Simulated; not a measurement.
Task: Successive ionisation energies (eV) of one element, from differences of total energies of ions in their ground configurations, starting at charge 0: 5.575, 12.396, 19.651, 32.924, 47.695, 63.694, 92.990, 106.76. Method: scalar-relativistic Kohn-Sham, LDA (Slater exchange, Perdew-Wang correlation), spin-unpolarised, spherical densities, point nucleus; computed with a radial shooting solver on a logarithmic mesh with Libxc functionals. Which element is it?

Result: Uranium (Z = 92). The first species listed is U in [Rn] 5f3 6d1 7s2, the last U7+ in [Hg] 6p5.

Timing: 9 timed runs behind this took 0.16 to 2.8 s of wall time each (median 0.19 s), on one thread (processor not recorded).
